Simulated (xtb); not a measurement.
C2H5Se2, doublet, at a GFN2-xTB geometry. Base run: GFN2-xTB (xtb 6.7.1).

Geometry (Å):
```xyz
9

C      2.3085    -0.0612     0.2881
Se     0.8777    -0.0070    -0.8168
Se    -0.8828     0.3398     0.7212
C     -2.0611    -1.0959     0.0801
H      3.2588     0.2523    -0.0996
H      2.2624    -0.5918     1.2214
H     -3.0011    -1.0003     0.6163
H     -2.2258    -0.9747    -0.9872
H     -1.6054    -2.0599     0.2893
```
Charge 0, spin multiplicity 2.
All else is at xtb's defaults.
Base energy -13.12289 Eh.

Each row names what was changed in the base input (with any setting that the change needs).

```
change                         ΔE vs base (kcal/mol)  SCF cycles  dipole (D)
-----------------------------  ---------------------  ----------  ----------
base                                           0.000          13        1.86
charge = 2; multiplicity = 2                   691.4          13           -
charge = 0; multiplicity = 4                    78.9          14        2.03
charge = 1; multiplicity = 1                   270.4          14           -
charge = 0; multiplicity = 6                   215.7          14        2.52
charge = -1; multiplicity = 1                 -138.1          14           -
charge = 1; multiplicity = 3                   300.4          13           -
```

All states are at the same geometry, so the differences are vertical. In GFN-xTB differences between charges lack an empirical shift and aren't ionisation energies, and spin states lack spin polarisation.
